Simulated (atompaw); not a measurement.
# How hard is this lithium (Li) PAW (atompaw) potential?

* Element: Li
* Generator: atompaw 4.2.0.5
* Type: PAW
* Functional: PBE
* Relativity: scalar-relativistic
* Frozen core: none
* Valence charge: 3
* Reference configuration: 1s2 2s1 2p0
* Partial waves: 1s (bound): rc 0.50 bohr; 2s (bound): rc 1.35 bohr; 2p (bound, empty): rc 3.00 bohr; 2p channel at 0.4 Ry: rc 3.00 bohr; 3d channel at 0.05 Ry: rc 3.00 bohr
* Local potential: troulliermartins scheme with l = 3 at -0.5 Ry, radius 3.00 bohr
* Core correction: none
* Augmentation charge: besselshape compensation charge, radius 2.85 bohr; PAW radius 3.00 bohr; waves and projectors: custom rrkj gramschmidtortho

The pseudo-atom Hamiltonian at the reference potential is diagonalised in spherical Bessel functions j_l(qr) that vanish at 20 bohr, with q² up to the cutoff. All-electron valence levels (Ry): 1s -3.8112, 2s -0.2112, 2p -0.0801.

**Question.** How do the lowest levels (Ry) of each channel move with the cutoff, and are there ghosts?

**Answer.**

| cutoff (Ry) | s #1 | s #2 | p #1 | d #1 | d #2 | f #1 | f #2 | Σ f·Δε (mRy) |
| --- | --- | --- | --- | --- | --- | --- | --- | --- |
| 8 | -2.5090 | -0.1370 | -0.0800 | 0.0439 | 0.1355 | 0.0982 | 0.2207 | 2678.5 |
| 18 | -2.6545 | -0.1489 | -0.0801 | 0.0439 | 0.1355 | 0.0982 | 0.2207 | 2375.6 |
| 30 | -2.8320 | -0.1730 | -0.0801 | 0.0439 | 0.1355 | 0.0982 | 0.2207 | 1996.4 |
| 50 | -3.4300 | -0.2104 | -0.0801 | 0.0439 | 0.1355 | 0.0982 | 0.2207 | 763.2 |
| 80 | -3.6820 | -0.2111 | -0.0801 | 0.0439 | 0.1355 | 0.0982 | 0.2207 | 258.5 |
| 120 | -3.7843 | -0.2112 | -0.0801 | 0.0439 | 0.1355 | 0.0982 | 0.2207 | 53.7 |
| 180 | -3.8093 | -0.2112 | -0.0801 | 0.0439 | 0.1355 | 0.0982 | 0.2207 | 3.6 |
| 300 | -3.8110 | -0.2112 | -0.0801 | 0.0439 | 0.1355 | 0.0982 | 0.2207 | 0.3 |
| 400 | -3.8111 | -0.2112 | -0.0801 | 0.0439 | 0.1355 | 0.0982 | 0.2207 | 0.0 |

Result: no extra level below or beside the all-electron valence levels (s, p, d, f tested); 10 mRy is reached at 160 Ry and 1 mRy at 230 Ry.

The atompaw run behind this took 1 s on one thread (processor not recorded).
